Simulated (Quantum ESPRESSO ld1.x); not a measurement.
Q: Neutral astatine, 85 electrons, occupied as [Hg] 6p5. All-electron calculation, Dirac Kohn-Sham, PBE, spin-unpolarised, spherical densities, point nucleus; open shells fill j = l - 1/2 first. Program: ld1.x of Quantum ESPRESSO 7.5. Some entries of the table are withheld. Estimate them.

orbital  occ.  eigenvalue (eV)  <r^2> (bohr^2)
1s1/2       2              (1)       0.0003248
2s1/2       2         -17342.4        0.004850
2p1/2       2         -16674.0        0.003395
2p3/2       4         -14073.2        0.004571
3s1/2       2         -4230.21         0.03139
3p1/2       2         -3928.28             (2)
3p3/2       4         -3341.96             (3)
3d3/2       4              (4)         0.02633
3d5/2       6              (5)         0.02801
4s1/2       2         -995.886          0.1489
4p1/2       2         -863.539          0.1503
4p3/2       4         -717.123          0.1803
4d3/2       4         -503.099             (6)
4d5/2       6         -475.808             (7)
4f5/2       6         -196.944          0.2045
4f7/2       8         -190.451          0.2102
5s1/2       2         -185.442          0.6975
5p1/2       2         -138.222          0.7845
5p3/2       4         -108.416          0.9540
5d3/2       4              (8)           1.398
5d5/2       6              (9)           1.495
6s1/2       2         -19.0572            (10)
6p1/2       2          -8.7072           6.511
6p3/2       3          -5.7709           8.856

A: 
(1) 1s1/2 eigenvalue (eV): -95758.0
(2) 3p1/2 <r^2> (bohr^2): 0.02843
(3) 3p3/2 <r^2> (bohr^2): 0.03470
(4) 3d3/2 eigenvalue (eV): -2852.08
(5) 3d5/2 eigenvalue (eV): -2728.84
(6) 4d3/2 <r^2> (bohr^2): 0.1847
(7) 4d5/2 <r^2> (bohr^2): 0.1948
(8) 5d3/2 eigenvalue (eV): -41.4375
(9) 5d5/2 eigenvalue (eV): -37.5284
(10) 6s1/2 <r^2> (bohr^2): 4.337

Run time: the run behind this took 2.1 s (wall time) on one thread (processor not recorded).
